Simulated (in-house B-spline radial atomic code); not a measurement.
Ionisation energies with and without relativity, with size and susceptibility from the Dirac run. Dirac energy differences include first-order Breit, QED and recoil terms. NIST's values go from ground level to ground level; the uncertainty of those that are theory runs from under 0.1 % in few-electron ions to several per cent in heavy many-electron ones. Computed with an all-electron radial atomic-structure program (B-spline basis): non-relativistic Hartree-Fock and Dirac-Hartree-Fock, averages of the configuration (point nuclei without relativity, finite nuclei with it).

For ions that NIST doesn't list, the configuration is carried over from the isoelectronic series.

```csv
ion,configuration,configuration after,ionisation non-relativistic (eV),ionisation Dirac Breit and QED (eV),tabulated value (eV),radius at density 0.001 (bohr),diamagnetic susceptibility (10⁻⁶ cm³/mol)
He+,1s1,bare,54.42,54.42,54.41777,1.961,-0.59392
Li+,1s2,1s1,?,?,?,?,?
Mg+,[Ne] 3s1,[He] 2s2 2p6,14.72,14.74,15.03527,3.841,-11.065
Si+,[Ne] 3s2 3p1,[Ne] 3s2,15.71,15.70,16.34585,3.955,-15.898
Co+,[Ar] 3d8,[Ar] 3d7,16.03,15.88,17.0844,3.289,-15.632
Ni+,[Ar] 3d9,[Ar] 3d8,16.78,16.61,18.16884,3.226,-15.169
Cs+,[Kr] 4d10 5s2 5p6,[Kr] 4d10 5s2 5p5,22.70,22.79,23.15745,4.042,-40.568
Ba+,[Xe] 6s1,[Kr] 4d10 5s2 5p6,9.06,9.36,10.00383,4.752,-53.613
Pm+,[Xe] 4f5 6s1,[Xe] 4f5,9.66,10.12,10.938,4.61,-48.402
Ir+,[Xe] 4f14 5d7 6s1,[Xe] 4f14 5d7,13.60,15.67,17,4.112,-41.507
Pb+,[Xe] 4f14 5d10 6s2 6p1,[Xe] 4f14 5d10 6s2,?,?,?,?,?
Sg+,[Rn] 5f14 6d3 7s2,[Rn] 5f14 6d3 7s1,?,?,?,?,?
Og+,[Rn] 5f14 6d10 7s2 7p5,[Rn] 5f14 6d10 7s2 7p4,17.75,19.44,-,4.524,-67.097
```

Question: Fill in the row of Li+.

Answer: ionisation non-relativistic (eV): 74.46; ionisation Dirac Breit and QED (eV): 74.45; tabulated value (eV): 75.6401; radius at density 0.001 (bohr): 1.823; diamagnetic susceptibility (10⁻⁶ cm³/mol): -0.70522.

Question: Fill in the row of Pb+.

Answer: ionisation non-relativistic (eV): 13.04; ionisation Dirac Breit and QED (eV): 13.22; tabulated value (eV): 15.0325; radius at density 0.001 (bohr): 4.278; diamagnetic susceptibility (10⁻⁶ cm³/mol): -45.686.

Question: Fill in the row of Sg+.

Answer: ionisation non-relativistic (eV): 12.24; ionisation Dirac Breit and QED (eV): 15.84; tabulated value (eV): 17.1; radius at density 0.001 (bohr): 4.503; diamagnetic susceptibility (10⁻⁶ cm³/mol): -57.842.

Run times: 50 timed runs behind this took 0.01 to 3 s of wall time each (median 0.18 s), on one thread (processor not recorded).
